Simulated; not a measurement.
All-electron atom: Pu47+ in [Kr] 4d10 4f1. Method: Dirac Kohn-Sham, BLYP, spin-unpolarised, spherical densities, finite nucleus; open shells fill j = l - 1/2 first; Fermi nuclear charge, rms radius 5.8948 fm; computed with a radial shooting solver on a logarithmic mesh with Libxc functionals.

X-ray form factor f0, the Fourier transform of the density (f0(0) = 47):

sin(theta)/lambda (1/angstrom),f0 (electrons)
0.05,46.955
0.1,46.819
0.15,46.595
0.2,46.283
0.25,45.887
0.3,45.410
0.4,44.232
0.5,42.786
0.6,41.121
0.8,37.339
1,33.302
1.25,28.449
1.5,24.256
2,18.430

The calculation behind this needed 0.12 s of wall time on one thread (processor not recorded).
